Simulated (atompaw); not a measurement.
# PBEsol PAW (atompaw) dataset for Lr (Z = 103), scalar-relativistic all-electron reference.

The input file (atompaw 4.2.0.5):

```
Lr 103
GGA-PBESOL scalarrelativistic loggrid 2001 logderivrange -7 5 301
7 7 6 5 0 0
7 1 1
6 2 0
0 0 0
c
c
c
c
c
v
v
c
c
c
c
v
v
c
c
c
v
c
v
3
2.20 1.75 1.75 1.90
n
n
y
0.7
n
y
-0.65
n
custom polynom gramschmidtortho besselshape
bessel
1.75
1.65
1.90
2.20
2.20
2.20
0.90
0.90
PWSCFOUT
UPFDX 0.0125d0 UPFXMIN -7.d0 UPFZMESH 103.d0
END
```

Command:

```bash
atompaw < Lr.input > Lr.log
```

Resulting log (summary file):

```
Completed calculations for Lr (AE)

 Exchange-correlation type: GGA, Perdew-Burke-Ernzerhof modified (PBEsol)

 Radial integration grid is logarithmic
 r0 =   6.7864219E-05 h =   6.9900146E-03   n =      2001 rmax =   8.0000000E+01

 Scalar relativistic calculation

 AEatom converged in  39 iterations
   nz     = 103.00
   delta  =       4.659442635167E-15

 All Electron Orbital energies:
  n  l      occupancy      energy
  1  0      2.0000000E+00 -1.1341218E+04
  2  0      2.0000000E+00 -2.2191731E+03
  3  0      2.0000000E+00 -5.7970768E+02
  4  0      2.0000000E+00 -1.5710142E+02
  5  0      2.0000000E+00 -3.6920370E+01
  6  0      2.0000000E+00 -5.4235407E+00
  7  0      2.0000000E+00 -4.8570423E-01
  2  1      6.0000000E+00 -1.7511952E+03
  3  1      6.0000000E+00 -4.5323526E+02
  4  1      6.0000000E+00 -1.1608335E+02
  5  1      6.0000000E+00 -2.3650737E+01
  6  1      6.0000000E+00 -2.3832084E+00
  7  1      1.0000000E+00 -1.3944390E-01
  3  2      1.0000000E+01 -3.6374855E+02
  4  2      1.0000000E+01 -8.1984052E+01
  5  2      1.0000000E+01 -1.1798718E+01
  6  2      0.0000000E+00 -2.2019060E-01
  4  3      1.4000000E+01 -4.8162796E+01
  5  3      1.4000000E+01 -1.0541253E+00

 Total energy
   Total                    :   -75081.20298515877221

 ---
 Completed calculations for Lr (SC)

 Exchange-correlation type: GGA, Perdew-Burke-Ernzerhof modified (PBEsol)

 Radial integration grid is logarithmic
 r0 =   6.7864219E-05 h =   6.9900146E-03   n =      2001 rmax =   8.0000000E+01

 Scalar relativistic calculation

 SCatom converged in   4 iterations
   nz     = 103.00
   delta  =       1.185991737194E-15

 Valence Electron Orbital energies:
  n  l      occupancy      energy
   6  0      2.0000000E+00 -5.4235407E+00
   7  0      2.0000000E+00 -4.8570423E-01
   6  1      6.0000000E+00 -2.3832084E+00
   7  1      1.0000000E+00 -1.3944390E-01
   6  2      0.0000000E+00 -2.2019060E-01
   5  3      1.4000000E+01 -1.0541253E+00

 Total energy
   Total                    :   -75081.20298514443857
   Valence                  :    -1545.18271512189881

 PAW parameters:
       lmax =            3
         rc =    2.2014784890466932
        irc =         1487
   rc_shape =    1.7602238385339251
    rc_vloc =    1.7602238385339251
    rc_core =    1.9009124265519366
   Vloc: truncated form - Vps(r)=A.sin(qr)/r for r<rc
   Projector type: polynomial pseudization + Gram-Schmidt ortho.
   Bessel compensation charge shape zeroed at   1.7602E+00

 Number of basis functions     8
 No.   n  nodes  l      Energy         Cp coeff         Occ
  1    6    5    0   -0.5423541E+01  0.1000000E+01  0.2000000E+01
  2    7    6    0   -0.4857042E+00  0.1761905E+00  0.2000000E+01
  3    6    4    1   -0.2383208E+01  0.1000000E+01  0.6000000E+01
  4    7    5    1   -0.1394439E+00  0.1340508E+01  0.1000000E+01
  5    6    3    2   -0.2201906E+00  0.1000000E+01  0.0000000E+00
  6  999    4    2    0.7000000E+00  0.2669717E-01  0.0000000E+00
  7    5    1    3   -0.1054125E+01  0.1000000E+01  0.1400000E+02
  8  999    2    3   -0.6500000E+00  0.1032183E-02  0.0000000E+00

 Eigenvalues of overlap operator (in the basis of projectors):
    1        4.76970895E-02
    2        1.63014516E-01
    3        7.00936837E-01
    4        1.11836875E+00
    5        2.58102528E+00
    6        7.96121444E+00
    7        2.20047139E+01
    8        7.02643862E+02

 Orbital leakage outside PAW augmentation regions
   orb  is_core?  %out_of_sphere
   1 0    T           0.00
   2 0    T           0.00
   3 0    T           0.00
   4 0    T           0.00
   5 0    T           0.00
   6 0    F           1.23
   7 0    F          85.96
   2 1    T           0.00
   3 1    T          -0.00
   4 1    T           0.00
   5 1    T           0.00
   6 1    F           9.49
   7 1    F          97.05
   3 2    T           0.00
   4 2    T           0.00
   5 2    T           0.00
   6 2    F          64.12
   4 3    T           0.00
   5 3    F           2.12

 Summary of PAW energies
   Total valence energy     :  -1545.18270169017910
   Smooth energy            :    449.16078043219028
   One center               :  -1994.34348212236932
   Smooth kinetic           :    293.30774827028176
   Vloc energy              :    125.93028010350835
   Smooth exch-corr         :    -41.84816736399333
   One-center xc            :  -1106.50932305359765
```

The run took about 10 s on one core of a shared server CPU.
